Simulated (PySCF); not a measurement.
Isomers of C5H11NO. Computed with TDDFT CAM-B3LYP/def2-SVPD, vertical, gas phase, core orbitals frozen in the response (PySCF). Geometries: PBE0-D3(BJ)/def2-SVP; one conformer of each isolated species. Triplets are in the Tamm–Dancoff approximation.

A. `CC(C)(C)NC=O`
B. `CN1CCOCC1`
C. `CCN(C=O)CC`

Lowest singlet levels (six at most, fewer where fewer were computed) with oscillator strengths:

1. 6.24 eV (f 0.020); 6.93 eV (f 0.007); 6.95 eV (f 0.061); 7.30 eV (f 0.102); 7.50 eV (f 0.012); 7.84 eV (f 0.010)
2. 5.71 eV (f 0.001); 6.84 eV (f 0.025); 6.85 eV (f 0.176); 7.47 eV (f 0.019); 7.60 eV (f 0.019); 7.65 eV (f 0.045); T1 5.03 eV
3. 5.66 eV (f 0.001); 6.90 eV (f 0.013); 7.07 eV (f 0.048); 7.52 eV (f 0.203); 8.01 eV (f 0.006); 8.13 eV (f 0.078); T1 5.16 eV

Question: Which spectrum belongs to which structure?

Answer: 1 = B, 2 = C, 3 = A.
- A: S1 at 5.66 eV, HOMO→LUMO+1 (94%); Löwdin shares by element: HOMO oxygen 64%, carbon 13% or more, hydrogen 8% or more, nitrogen 6%; LUMO carbon 28% or more, hydrogen 23% or more (atoms not listed hold the other 49%); HOMO -8.87 and LUMO 1.03 eV.
- B: S1 at 6.24 eV, HOMO→LUMO (89%); Löwdin shares by element: HOMO nitrogen 55%, carbon 23% or more (atoms not listed hold the other 22%); LUMO carbon 34% or more, hydrogen 8% or more (atoms not listed hold the other 59%); HOMO -7.72 and LUMO 1.42 eV; point group Cs.
- C: S1 at 5.71 eV, HOMO-1→LUMO+1 (70%), HOMO-1→LUMO+3 (11%), HOMO-1→LUMO+4 (11%); Löwdin shares by element: HOMO nitrogen 42%, oxygen 24%, carbon 13% or more (atoms not listed hold the other 21%); LUMO carbon 39% or more, hydrogen 7% or more (atoms not listed hold the other 54%); HOMO -8.46 and LUMO 1.11 eV.
A and C have S1 within 0.06 eV of each other; their strongest listed levels stand at 7.52 eV (f 0.203) and 6.85 eV (f 0.176).

Run times: 3 timed runs behind this (TDDFT CAM-B3LYP/def2-SVPD; inputs of 18 atoms) took 44 s to 4.8 min of wall time each, on one thread of Intel Xeon at 2.6 GHz (where recorded). Some hosts were shared, so the times are rough.
